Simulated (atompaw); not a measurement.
## Cutoff test, Am (Z = 95), PAW (atompaw)

Am (Z = 95), PAW, made with atompaw 4.2.0.5 (PBE, scalar-relativistic). Core [Xe] 4f14 5d10, reference 5f6.5 6s2 6p6 6d0.5 7s2 7p0. Waves: 6s (bound): rc 2.05 bohr; 7s (bound): rc 3.00 bohr; 6p (bound): rc 2.55 bohr; 7p (bound, empty): rc 2.40 bohr; 6d (bound): rc 3.00 bohr; 6d channel at 4.75 Ry: rc 3.00 bohr; 5f (bound): rc 3.00 bohr; 5f channel at 0.9 Ry: rc 1.75 bohr. Local part: vpsmatchnc scheme with l = 4 at 1 Ry, radius 2.65 bohr. Core correction: smooth core density matched at 1.80 bohr. Augmentation charge: besselshape compensation charge, radius 2.20 bohr; PAW radius 3.00 bohr; waves and projectors: custom polynom2 7 10 vanderbiltortho.

The pseudo-atom Hamiltonian at the reference potential is diagonalised in spherical Bessel functions j_l(qr) that vanish at 20 bohr, with q² up to the cutoff. All-electron valence levels (Ry): 6s -3.8542, 7s -0.3082, 6p -1.7730, 7p -0.0771, 6d -0.1214, 5f -0.3119.

**Question.** How do the lowest levels (Ry) of each channel move with the cutoff, and are there ghosts?

**Answer.**

| cutoff (Ry) | s #1 | s #2 | s #3 | p #1 | p #2 | p #3 | p #4 | d #1 | f #1 | f #2 | Σ f·Δε (mRy) |
| --- | --- | --- | --- | --- | --- | --- | --- | --- | --- | --- | --- |
| 8 | -3.8329 | -0.3080 | -0.0022 | -1.9465 | -1.1044 | -0.0550 | 0.0600 | -0.1116 | -0.3024 | 0.0943 | 1150.6 |
| 12 | -3.8538 | -0.3080 | -0.0023 | -2.8915 | -1.7597 | -0.0744 | 0.0516 | -0.1200 | -0.3053 | 0.0942 | 124.4 |
| 21 | -3.8542 | -0.3081 | -0.0030 | -4.0094 | -1.7676 | -0.0769 | 0.0505 | -0.1211 | -0.3107 | 0.0942 | 40.5 |
| 30 | -3.8542 | -0.3082 | -0.1348 | -4.0740 | -1.7715 | -0.0770 | 0.0505 | -0.1212 | -0.3116 | 0.0942 | 10.9 |
| 40 | -3.8542 | -0.4079 | -0.3082 | -4.0782 | -1.7724 | -0.0770 | 0.0505 | -0.1214 | -0.3118 | 0.0942 | 4.7 |
| 50 | -3.8542 | -0.4625 | -0.3082 | -4.0841 | -1.7726 | -0.0770 | 0.0505 | -0.1214 | -0.3118 | 0.0942 | 2.9 |
| 70 | -3.8542 | -0.4760 | -0.3082 | -4.0895 | -1.7728 | -0.0770 | 0.0505 | -0.1214 | -0.3119 | 0.0942 | 1.0 |
| 90 | -3.8542 | -0.4768 | -0.3082 | -4.0906 | -1.7729 | -0.0770 | 0.0505 | -0.1214 | -0.3119 | 0.0942 | 0.4 |
| 400 | -3.8542 | -0.4768 | -0.3082 | -4.0920 | -1.7730 | -0.0770 | 0.0505 | -0.1214 | -0.3119 | 0.0942 | 0.0 |

Result: ghost states, extra bound levels that the all-electron valence spectrum of the same l lacks: p at -55.7 eV, s at -6.5 eV (a true bound ghost makes a file unfit for plane-wave use); 10 mRy is reached at 35 Ry and 1 mRy at 70 Ry.

The atompaw run behind this needed 15 s on one thread (processor not recorded).
